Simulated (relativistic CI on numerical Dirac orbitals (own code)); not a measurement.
## Fr69+: computed level list

Computed by Dirac-Coulomb-Breit CI, orbitals from a KLI potential per configuration, model QED (radiative potential, 1s self-energy scaled to tabulated hydrogen-like ionisation energies), unscaled Slater integrals (own radial code, finite nucleus).

Configurations in the expansion (outside the closed core [Ne]): 3s2.3p6, 3s2.3p5.3d, 3s.3p6.3d, 3s2.3p5.4s, 3s2.3p5.4p, 3s2.3p5.4d, 3s2.3p5.4f, 3s.3p6.4s, 3p6.3d2, 3p5.3d3, 3p5.3d2.4s, 3p5.3d2.4p, 3p5.3d2.4d, 3p5.3d2.4f, 3p6.3d.4s, 3p5.3d.4s2, 3p5.3d.4s.4p, 3p5.3d.4s.4d, 3p5.3d.4s.4f. Double excitations out of closed p, d and f shells are left out; levels of such configurations are missing from the list, as are those of other unlisted configurations, and high levels can miss mixing partners.

```
No.  Configuration  Term  J  E (10³ cm⁻¹)    %  Next component (%)         jj configuration (%)
  1        3s2.3p6    1S  0           0.0  100                                     closed (100)
  2     3s2.3p5.3d   3P°  0        2366.2  100                              3p3/2^3 3d3/2 (100)
  3     3s2.3p5.3d   3P°  1        2488.3   63              34 3D°           3p3/2^3 3d3/2 (98)
  4     3s2.3p5.3d   3F°  3        2513.5   55              38 1F°          3p3/2^3 3d3/2 (100)
  5     3s2.3p5.3d   3D°  2        2558.7   53              19 3F°          3p3/2^3 3d3/2 (100)
  6     3s2.3p5.3d   3F°  4        3782.5  100                              3p3/2^3 3d5/2 (100)
  7     3s2.3p5.3d   1D°  2        3840.2   47              43 3P°          3p3/2^3 3d5/2 (100)
  8     3s2.3p5.3d   3D°  3        3950.4   70              28 1F°          3p3/2^3 3d5/2 (100)
  9     3s2.3p5.3d   1P°  1        4245.8   57              23 3P°           3p3/2^3 3d5/2 (98)
 10     3s2.3p5.3d   3F°  2        8624.1   74              21 1D°    3p1/2 3p3/2^4 3d3/2 (100)
 11     3s2.3p5.3d   3D°  1        8996.8   46              40 1P°     3p1/2 3p3/2^4 3d3/2 (99)
 12     3s2.3p5.3d   3P°  2        9982.7   46              37 3D°    3p1/2 3p3/2^4 3d5/2 (100)
 13     3s2.3p5.3d   3F°  3       10032.4   43              34 1F°    3p1/2 3p3/2^4 3d5/2 (100)
 14      3s.3p6.3d    3D  1       10932.4  100                                   3s 3d3/2 (100)
 15      3s.3p6.3d    3D  2       11004.4   67               33 1D                3s 3d3/2 (99)
 16      3s.3p6.3d    3D  3       12271.3  100                                   3s 3d5/2 (100)
 17      3s.3p6.3d    1D  2       12413.0   67               33 3D                3s 3d5/2 (99)
 18        3p6.3d2    3F  2       22028.2   71               25 1D                3d3/2^2 (100)
 19        3p6.3d2    3P  0       22283.0   66               34 1S                3d3/2^2 (100)
 20        3p6.3d2    3F  3       23327.3  100                                3d3/2 3d5/2 (100)
 21        3p6.3d2    3P  2       23438.0   50               27 1D            3d3/2 3d5/2 (100)
 22        3p6.3d2    1G  4       23468.1   75               25 3F            3d3/2 3d5/2 (100)
 23        3p6.3d2    3P  1       23493.7  100                                3d3/2 3d5/2 (100)
 24    3p5.3d3(2D)   3D°  2       24436.2   28              17 5F°         3p3/2^3 3d3/2^3 (99)
 25    3p5.3d3(4F)   5D°  1       24501.5   24              23 3P°         3p3/2^3 3d3/2^3 (97)
 26    3p5.3d3(2D)   3P°  0       24532.4   49              44 5D°         3p3/2^3 3d3/2^3 (99)
 27    3p5.3d3(2D)   3F°  3       24538.5   25              19 3G°         3p3/2^3 3d3/2^3 (99)
 28        3p6.3d2    3F  4       24709.3   75               25 1G                3d5/2^2 (100)
 29        3p6.3d2    1D  2       24806.5   47               46 3P                3d5/2^2 (100)
 30        3p6.3d2    1S  0       25059.2   66               34 3P                3d5/2^2 (100)
 31    3p5.3d3(4F)   5F°  3       25639.4   38              22 3D°   3p3/2^3 3d3/2^2 3d5/2 (99)
 32    3p5.3d3(4F)   5G°  4       25696.4   34              22 3F°   3p3/2^3 3d3/2^2 3d5/2 (99)
 33    3p5.3d3(4P)   5S°  2       25714.3   25              23 3P°   3p3/2^3 3d3/2^2 3d5/2 (99)
 34    3p5.3d3(4F)   5D°  2       25750.8   41              28 3F°   3p3/2^3 3d3/2^2 3d5/2 (98)
 35    3p5.3d3(4F)   5D°  1       25763.6   40              34 3D°   3p3/2^3 3d3/2^2 3d5/2 (99)
 36    3p5.3d3(2G)   3H°  6       25773.1   42              26 3I°  3p3/2^3 3d3/2^2 3d5/2 (100)
 37    3p5.3d3(2F)   3G°  5       25776.4   33              33 3H°   3p3/2^3 3d3/2^2 3d5/2 (99)
 38    3p5.3d3(4F)   3G°  3       25789.8   42              20 3F°   3p3/2^3 3d3/2^2 3d5/2 (99)
 39    3p5.3d3(4F)   5D°  0       25790.4   40              39 3P°   3p3/2^3 3d3/2^2 3d5/2 (98)
 40    3p5.3d3(2G)   3F°  4       25796.7   28              23 3H°   3p3/2^3 3d3/2^2 3d5/2 (99)
 41    3p5.3d3(4F)   3G°  4       25858.9   37              22 3F°   3p3/2^3 3d3/2^2 3d5/2 (99)
 42    3p5.3d3(4P)   3D°  2       25879.7   33              23 5D°   3p3/2^3 3d3/2^2 3d5/2 (99)
 43    3p5.3d3(2P)   3S°  1       25889.4   32              25 3P°   3p3/2^3 3d3/2^2 3d5/2 (99)
 44    3p5.3d3(2G)   3G°  3       25894.0   26              24 3F°   3p3/2^3 3d3/2^2 3d5/2 (98)
 45    3p5.3d3(2G)   1H°  5       25936.7   32              31 3G°   3p3/2^3 3d3/2^2 3d5/2 (99)
 46    3p5.3d3(2D)   3F°  4       26075.7   44              22 5D°   3p3/2^3 3d3/2^2 3d5/2 (98)
 47    3p5.3d3(2D)   3P°  2       26117.0   28              22 3D°   3p3/2^3 3d3/2^2 3d5/2 (98)
 48    3p5.3d3(4P)   3D°  1       26195.4   44              16 5F°   3p3/2^3 3d3/2^2 3d5/2 (98)
 49    3p5.3d3(2H)   3G°  3       26202.1   41              25 1F°   3p3/2^3 3d3/2^2 3d5/2 (98)
 50    3p5.3d3(2G)   3F°  2       26224.3   48              22 1D°   3p3/2^3 3d3/2^2 3d5/2 (99)
 51    3p5.3d3(2D)   3D°  3       26237.4   31              27 3G°   3p3/2^3 3d3/2^2 3d5/2 (98)
 52    3p5.3d3(2F)   3D°  1       26499.7   38              31 1P°   3p3/2^3 3d3/2^2 3d5/2 (97)
 53    3p5.3d3(4F)   5F°  4       26962.1   33              23 3G°   3p3/2^3 3d3/2 3d5/2^2 (99)
 54    3p5.3d3(4F)   5G°  5       27004.7   48              20 5F°   3p3/2^3 3d3/2 3d5/2^2 (99)
 55        3p5.3d3   3D°  2       27034.5   31              29 3F°  3p3/2^3 3d3/2 3d5/2^2 (100)
 56    3p5.3d3(4F)   5G°  6       27040.6   49              23 3I°   3p3/2^3 3d3/2 3d5/2^2 (99)
 57    3p5.3d3(2H)   3I°  7       27107.6  100                      3p3/2^3 3d3/2 3d5/2^2 (100)
 58    3p5.3d3(4F)   3G°  5       27121.4   36              30 3H°   3p3/2^3 3d3/2 3d5/2^2 (99)
 59    3p5.3d3(2H)   3G°  3       27121.5   24              21 1F°   3p3/2^3 3d3/2 3d5/2^2 (99)
 60    3p5.3d3(2D)   3F°  4       27131.6   30              26 3G°   3p3/2^3 3d3/2 3d5/2^2 (99)
 61    3p5.3d3(2D)   3P°  1       27132.8   61              19 5D°   3p3/2^3 3d3/2 3d5/2^2 (99)
 62    3p5.3d3(2P)   3D°  2       27137.4   32              15 5P°   3p3/2^3 3d3/2 3d5/2^2 (99)
 63    3p5.3d3(2D)   3D°  3       27190.7   40              25 5D°   3p3/2^3 3d3/2 3d5/2^2 (98)
 64    3p5.3d3(4F)   3F°  4       27229.6   44              16 3H°   3p3/2^3 3d3/2 3d5/2^2 (99)
 65    3p5.3d3(2H)   3H°  6       27236.9   70              24 1I°  3p3/2^3 3d3/2 3d5/2^2 (100)
 66    3p5.3d3(2F)   3F°  3       27249.1   44              31 3D°   3p3/2^3 3d3/2 3d5/2^2 (99)
 67    3p5.3d3(2F)   3G°  5       27255.5   68              17 1H°  3p3/2^3 3d3/2 3d5/2^2 (100)
 68    3p5.3d3(4P)   3D°  1       27259.3   54              16 1P°  3p3/2^3 3d3/2 3d5/2^2 (100)
 69    3p5.3d3(2F)   1G°  4       27259.7   35              26 3G°   3p3/2^3 3d3/2 3d5/2^2 (99)
 70    3p5.3d3(2D)   3P°  0       27318.7   76              23 5D°   3p3/2^3 3d3/2 3d5/2^2 (99)
```

Energies count from the lowest computed level; ° marks odd parity. Percentages are summed over parent terms; the parents shown are those of the largest component, closed shells are left out there. Filled j subshells are mostly left out of the jj labels.

The mean weight of the leading LS term, summed over parents, in these 70 levels is 52 %, and that of the leading jj configuration (from the same eigenvectors) 99 %, so jj coupling describes them better and the LS labels are nominal.

At this charge energies of transitions that change n are usually good to better than 1 %, and those within a shell (Δn = 0) to a few per cent.

LS names give the leading component of a level, which can be under half, so a name can repeat, a term be missing and a line seem to break the LS rules.

The run behind this took 2.5 s on one thread of Arm Neoverse N1. The host was shared, so the time is rough.
